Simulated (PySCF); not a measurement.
The PySCF input:
```python
from pyscf import gto, scf, dft

mol = gto.M(
    atom='''
C     2.723918    0.618494   -0.048285
O     1.467993    0.225281    0.437443
C     0.731716   -0.532983   -0.491397
C    -0.663293   -0.785087    0.068050
O    -1.495180    0.298432   -0.269233
C    -2.767254    0.216302    0.316410
H     3.344899   -0.251953   -0.298347
H     3.201048    1.187584    0.746764
H     2.627283    1.248033   -0.941650
H     1.240649   -1.491730   -0.681294
H     0.636639    0.009139   -1.443045
H    -1.074006   -1.718376   -0.349750
H    -0.590880   -0.890623    1.159924
H    -3.295946   -0.691060   -0.004537
H    -2.703255    0.215449    1.411701
H    -3.319462    1.093477   -0.014117
''',
    basis='def2-svp',
    charge=0,
    spin=0,
    verbose=4,
)

mf = dft.RKS(mol)
mf.xc = 'b3lyp'
mf = mf.density_fit(auxbasis='def2-universal-jkfit')
mf.kernel()
```

### Question
What does this run give for the total energy, dipole moment, Mulliken (on the basis functions themselves) charges in atom order, HOMO-LUMO gap, HOMO energy, number of basis functions?

### Answer

```
Property                                                                                                                                                                                                                   Result
------------------------------------------------------------------  -------------------------------------------------------------------------------------------------------------------------------------------------------------
total energy                                                                                                                                                                                                         -308.6253 Eh
dipole moment                                                                                                                                                                                                              1.06 D
Mulliken (on the basis functions themselves) charges in atom order  C1 0.21, O2 -0.40, C3 0.22, C4 0.22, O5 -0.40, C6 0.21, H7 -0.01, H8 0.02, H9 0.00, H10 -0.02, H11 -0.01, H12 -0.02, H13 -0.01, H14 -0.01, H15 0.00, H16 0.02
HOMO-LUMO gap                                                                                                                                                                                                             8.47 eV
HOMO energy                                                                                                                                                                                                              -6.80 eV
number of basis functions                                                                                                                                                                                                     134
```

### Question
Roughly what does it cost on one core?

### Answer
about 23 core-seconds (a rough figure).
